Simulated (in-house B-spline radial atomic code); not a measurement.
Ionisation energies with and without relativity, with size and susceptibility from the Dirac run. Dirac energy differences include first-order Breit, QED and recoil terms. NIST's values go from ground level to ground level; the uncertainty of those that are theory runs from under 0.1 % in few-electron ions to several per cent in heavy many-electron ones. Computed with an all-electron radial atomic-structure program (B-spline basis): non-relativistic Hartree-Fock and Dirac-Hartree-Fock, averages of the configuration (point nuclei without relativity, finite nuclei with it).

```
 ion      configuration  configuration after  ionisation non-relativistic (eV)  ionisation Dirac Breit and QED (eV)  tabulated value (eV)    tabulated kind  radius at density 0.001 (bohr)  diamagnetic susceptibility (10⁻⁶ cm³/mol)
Fe3+           [Ar] 3d5             [Ar] 3d4                             51.35                                51.04                 54.91          measured                           2.689                                    -10.344
Ru3+           [Kr] 4d5             [Kr] 4d4                             43.54                                42.98                    45  tabulated theory                             3.2                                    -20.801
Os3+      [Xe] 4f14 5d5        [Xe] 4f14 5d4                             41.29                                40.04                    41  tabulated theory                           3.381                                    -29.189
Hs3+  [Rn] 5f14 6d4 7s1        [Rn] 5f14 6d4                                 -                                36.05                  37.7    semi-empirical                           3.798                                    -43.816
```

Run times: 15 timed runs behind this needed 0.04 to 2.3 s of wall time each (median 1.1 s), on one thread (processor not recorded).
